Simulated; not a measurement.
Reaction (ligand exchange at the Si–C bond): `O[SiH2]C#C[SiH2]O` + `CN[SiH3]` → `CN([SiH3])[SiH2]O` + `C#C[SiH2]O`

Calculated with an electronic-structure code (gas phase, PBE0-D4/def2-TZVP geometries, no zero-point term in ΔE). CCSD(T)/CBS is the MP2 limit (def2-TZVPP, def2-QZVPP) plus CCSD(T) − MP2 in def2-TZVPP, frozen cores. DFT in def2-TZVPP. One conformer a species, not always the lowest.

| species | PBE0-D4 energy (Eh) |
| --- | --- |
| `O[SiH2]C#C[SiH2]O` | -808.92243 |
| `CN[SiH3]` | -386.37836 |
| `CN([SiH3])[SiH2]O` | -752.22153 |
| `C#C[SiH2]O` | -443.09007 |

Q: Work out ΔE.

A: ΔE = (-752.22153) + (-443.09007) − (-808.92243) − (-386.37836) = -0.01081 Eh = -6.8 kcal/mol. CCSD(T)/CBS gives -8.2 kcal/mol.

Largest T1 diagnostic among the species: 0.012.

The D4 term adds −2.1 kcal/mol with B3LYP and −1.1 kcal/mol with PBE0; it sums over pairs of atoms, weighted by their polarisabilities, and B3LYP, whose exchange is more repulsive, gets the larger term. In def2-TZVPP, CCSD(T) changes the Hartree–Fock value by −2.6 kcal/mol (the triples alone add −0.2 kcal/mol) and MP2 changes it by −2.7 kcal/mol.

B3LYP here is the variant with VWN-RPA as its local correlation; programs differ in this.

Wall-clock times of runs on species here: PBE0-D4/def2-TZVP vibrational analysis (3 runs), 1.7 to 4.1 min each. They ran on 2 to 4 threads of Arm Neoverse V1 (where recorded). Some shared hosts; development build.
